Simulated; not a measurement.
An input meant for AsSe9⁻ (charge -1, singlet; atoms displaced at random, 0.15 Å in each coordinate; with a point charge).

```yaml
crystal:
  periodic: [false, false, false]
  atoms:
    - {symbol: As, position_ang: [-1.488011, 1.303690, 0.284453]}
    - {symbol: Se, position_ang: [-2.238317, -0.108379, 1.071914]}
    - {symbol: Se, position_ang: [0.113441, 1.496919, 0.737036]}
    - {symbol: Se, position_ang: [-1.096764, 0.034515, -1.077961]}
    - {symbol: Se, position_ang: [0.319237, 0.551748, -1.717337]}
    - {symbol: Se, position_ang: [1.386263, -1.281989, -0.809115]}
    - {symbol: Se, position_ang: [1.237285, -1.900511, 0.431525]}
    - {symbol: Se, position_ang: [1.205980, 0.246800, -0.861694]}
    - {symbol: Se, position_ang: [0.036434, -0.897620, 0.753110]}
    - {symbol: Se, position_ang: [0.387375, 0.122718, 1.494719]}
basis:
  gaussian: {orbitals: cc-pVTZ-DK, point_charges: [{charge: 2.00, position_ang: [7.069, 0.096, -0.486]}]}
total_charge: -1
magnetization: {spin_polarized: true, initial_magnetization: 0}
hamiltonian: {xc: {name: PBE}, dispersion: d3bjatm}
output: {forces: true}
```

```sh
$ dft run in.yaml --threads 4 --pin off --events-out ev --progress --plain --max-ram 6963MiB
```

Shortened log:

```
Functional definition: PBE
3758 factors; their error is unknown
mean field evaluation 1: about -656321.5896 eV, gradient 3.0e1 eV
mean field evaluation 2: about -656312.5072 eV, gradient 5.3e1 eV
mean field evaluation 4: about -656324.2860 eV, gradient 1.0e1 eV
mean field evaluation 8: about -656324.7797 eV, gradient 7.6e-1 eV
mean field evaluation 16: about -656324.6893 eV, gradient 1.5e-2 eV
mean field evaluation 32: about -656323.4222 eV, gradient 2.7e0 eV
mean field -656324.68928042 eV, -24119.4874582030 hartree, gradient 2.9e-5 eV, S^2 0.000000; 3 other end points of the search recorded, 0 dependent functions left out
reference -656324.68931280 eV, -24119.4874593927 hartree; 170, 170 occupied and 260, 260 virtual orbitals, 3758 factors
Total energy: -656326.27357269 eV, -24119.5456798699 hartree
Relativity: scalar
Atom 0 at    -1.488011     1.303690     0.284453 Å, force   -32.381586    26.523940   -11.034731 eV/Å
Atom 1 at    -2.238317    -0.108379     1.071914 Å, force   -16.709505   -17.412054    14.534232 eV/Å
Atom 2 at     0.113441     1.496919     0.737036 Å, force    24.752804    60.403969    -9.519517 eV/Å
Atom 3 at    -1.096764     0.034515    -1.077961 Å, force   -44.738223   -22.628187    -3.924793 eV/Å
Atom 4 at     0.319237     0.551748    -1.717337 Å, force  -100.042813    66.515160  -157.851938 eV/Å
Atom 5 at     1.386263    -1.281989    -0.809115 Å, force    30.442937   -21.559049  -113.219867 eV/Å
Atom 6 at     1.237285    -1.900511     0.431525 Å, force    30.561662   -91.417885    96.737585 eV/Å
Atom 7 at     1.205980     0.246800    -0.861694 Å, force   141.498632    21.102577   122.025056 eV/Å
Atom 8 at     0.036434    -0.897620     0.753110 Å, force   -87.840578  -106.530078   -67.408532 eV/Å
Atom 9 at     0.387375     0.122718     1.494719 Å, force    55.218353    85.097534   129.641000 eV/Å
Dipole moment:    -0.835079     0.043834     0.118655 e Å
```

What is wrong with this run?

The geometry is squeezed to about two thirds of its size. Self-consistency was reached. The result belongs to that input, not to the species as meant. The highest occupied level of an anion often lies above zero with these methods, and sets without diffuse functions describe the outer electron poorly.

Run time: the calculation behind this (10 atoms in its input) needed 91 s of wall time on 4 threads of Arm Neoverse V2. The host was shared, so the time is rough. The program was a development build.
